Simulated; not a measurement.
The numbers below are computed, except where a source is named.
All-electron atom: Ra79+ in [He] 2s2 2p5. Level of theory: non-relativistic Kohn-Sham, LDA (Slater exchange, Perdew-Wang correlation), spin-unpolarised, spherical densities, point nucleus; relativity is left out, which matters for an element this heavy (a radial shooting solver on a logarithmic mesh with Libxc functionals).

Unscreened Slater integrals over Kohn-Sham orbitals (eV). Empty in this configuration: 3s.

| integral | value |
|---|---|
| F0(2p,2p) | 415.82 |
| F2(2p,2p) | 200.26 |
| F0(2p,2s) | 373.43 |
| G1(2p,2s) | 205.76 |
| F0(2p,1s) | 558.77 |
| G1(2p,1s) | 112.17 |
| F0(2p,3s) | 196.28 |
| G1(2p,3s) | 21.138 |
| F0(2s,2s) | 347.56 |
| F0(2s,1s) | 485.57 |
| G0(2s,1s) | 49.287 |
| F0(2s,3s) | 190.71 |
| G0(2s,3s) | 16.711 |
| F0(1s,1s) | 1485.9 |
| F0(1s,3s) | 224.70 |
| G0(1s,3s) | 12.457 |
| F0(3s,3s) | 150.12 |

Derived for the open shells (J is the average intra-shell exchange parameter used in DFT+U). 2p: J = F2/5 = 40.05 eV.

The calculation behind this took 0.03 s of wall time on one thread (processor not recorded).
